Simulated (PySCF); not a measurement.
# Correlation energy of Cd²⁺ (cadmium, charge +2)

[Kr] 4d9 5s1, high-spin 3D determinant (an excited configuration). Calculation: PySCF 2.14, in aug-cc-pVTZ-PP with ECP28MDF (6s6p5d3f2g, 88 functions); scalar relativity through the core potential. Frozen: 4s2 4p6; 10 electrons correlated.

```tsv
level	correlation energy (mhartree)
CCSD	-325.25
(T)	-9.20
CCSD(T)	-334.45
```

Diagnostics: T1 = 0.0069, D1 = 0.0299, largest double amplitude 0.019.

Cost of the coupled-cluster step: 32 s of wall time on 1 thread of Neoverse-V2 (shared host), for 10 correlated electrons.
